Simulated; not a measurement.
`CC[SiH2][AlH2]` + `COC(=O)O` → `CCOC(=O)OC` + `[AlH2][SiH3]`  (substitution at a C–Si bond)

Computed with an electronic-structure code on PBE0-D4/def2-TZVP structures; ΔE is electronic, products minus reactants. CBS: MP2 limit from def2 TZ/QZ plus the TZ coupled-cluster correction, frozen cores. This one scheme is used for every species. Functionals use def2-TZVPP. B3LYP here is the variant with VWN-RPA as its local correlation; programs differ in this. One conformer a species, not always the lowest.

```
             level  ΔE (eV)
          B3LYP-D4     0.53
   CCSD/def2-TZVPP     0.55
SCS-MP2/def2-QZVPP     0.58
      HF/CBS(def2)     0.44
```

What does CCSD(T)/CBS give? (Best estimate.)

The program gave: +0.58 eV. The listed levels differ from it by -0.05, -0.03, 0.00, -0.14 eV.

Largest T1 diagnostic among the species: 0.014.

In def2-TZVPP, CCSD(T) changes the Hartree–Fock value by +0.11 eV (the triples alone add +0.00 eV) and MP2 changes it by +0.18 eV.

CCSD(T)/CBS has its own doubt, a few kJ/mol and more with outer-core shells, so smaller differences from it don't rank the levels.

Wall-clock times of runs on species here: PBE0-D4/def2-TZVP vibrational analysis (2 runs), 44 to 49 s each. They ran on 2 to 4 threads of AMD EPYC 9R14 (where recorded). Some shared hosts; development build.
